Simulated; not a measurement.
The numbers below are computed, except where a source is named.
Ba IV, 53 electrons, occupied as [Kr] 4d10 5s2 5p5 (the NIST ground configuration). Code: a radial shooting solver on a logarithmic mesh with Libxc functionals. Model: Dirac Kohn-Sham, PBE, spin-unpolarised, spherical densities, finite nucleus; open shells are shared between the two j in proportion to 2j + 1; Fermi nuclear charge, rms radius 4.8378 fm.

Unscreened Slater integrals over Kohn-Sham orbitals (cm^-1). Large and small components are both included.

integral,value
"F0(5p3/2,5p3/2)",106460
"F2(5p3/2,5p3/2)",57873
"F0(5p3/2,5p1/2)",108440
"G2(5p3/2,5p1/2)",58618
"F0(5p3/2,5s1/2)",113610
"G1(5p3/2,5s1/2)",75769
"F0(5p3/2,4d5/2)",132330
"F2(5p3/2,4d5/2)",38336
"G1(5p3/2,4d5/2)",11167
"G3(5p3/2,4d5/2)",10809
"F0(5p1/2,5p1/2)",110570
"F0(5p1/2,5s1/2)",116180
"G1(5p1/2,5s1/2)",79646
"F0(5p1/2,4d5/2)",136830
"G3(5p1/2,4d5/2)",12124
"F0(5s1/2,5s1/2)",123010
"F0(5s1/2,4d5/2)",149650
"G2(5s1/2,4d5/2)",17574
"F0(4d5/2,4d5/2)",246290
"F2(4d5/2,4d5/2)",125330
"F4(4d5/2,4d5/2)",83669

Time and hardware: the calculation behind this took 0.19 s of wall time on one thread (processor not recorded).
